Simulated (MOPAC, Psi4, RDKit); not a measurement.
Internal rotation in SMILES C=Cc1ccc(O)s1. Scanned: dihedral C1–C2–C3–S8; all other coordinates were relaxed at GFN2-xTB. Points at φ and −φ are mirror images. Heavy atoms are numbered in the order of the SMILES C=Cc1ccc(O)s1, hydrogens after them in the order of the atoms that carry them; the mirror image has the same energies with the sign of each dihedral reversed.

Methods: B3LYP/def2-SVP // GFN2-xTB (Psi4); PM7, restricted, heats of formation // GFN2-xTB (MOPAC); MMFF94 // GFN2-xTB (RDKit).

Energies in kcal/mol, each method relative to its own lowest point.

| φ / ° | B3LYP/def2-SVP | PM7 | MMFF94 |
|---|---|---|---|
| -160 | 1.9 | 0.0 | 0.3 |
| -140 | 2.9 | 0.2 | 1.5 |
| -120 | 4.6 | 0.6 | 3.3 |
| -100 | 6.4 | 0.7 | 4.9 |
| -80 | 6.6 | 0.5 | 5.2 |
| -60 | 4.9 | 0.4 | 4.0 |
| -40 | 2.5 | 0.3 | 2.9 |
| -20 | 0.7 | 0.1 | 2.3 |
| 0 | 0.0 | 0.1 | 2.1 |
| 20 | 0.7 | 0.1 | 2.3 |
| 40 | 2.5 | 0.3 | 2.9 |
| 60 | 4.9 | 0.4 | 4.0 |
| 80 | 6.6 | 0.5 | 5.2 |
| 100 | 6.4 | 0.7 | 4.9 |
| 120 | 4.6 | 0.6 | 3.3 |
| 140 | 2.9 | 0.2 | 1.5 |
| 160 | 1.9 | 0.0 | 0.3 |
| 180 | 1.6 | 0.0 | 0.0 |
